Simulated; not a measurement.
Trial structure: [HOSn]+ (intended: SMILES [OH+]=[Sn]), bond O1-H3 stretched by 0.5 A.

```xyz
3

O     -0.1569    -0.0137    -0.0019
Sn     1.7897     0.0323     0.0125
H     -1.6327    -0.0186    -0.0105
```
Charge +1, spin multiplicity 1.

Calculation: PBE-D3(BJ)/def2-TZVP with def2 ECPs, restricted.

After 7 energy evaluations the energy has fallen by 225.5 kJ/mol and the intended bonds are there. Against the start: Newly counted as bonds: O1–H3 (1.48 → 0.97 Å). The end point (C∞v): minimum.

Final geometry:
```xyz
3

O     -0.3041    -0.0122    -0.0026
Sn     1.5809     0.0283     0.0110
H     -1.2768    -0.0162    -0.0083
```

Bonds are judged by distance (1.2 times the sum of covalent radii, 1.32 for bridging hydrogen, 1.5 where pieces are held stiffly; atoms across a flat four-ring of two O, N, S or halogen bridges, and doubly bridged s-block atoms, are not joined).
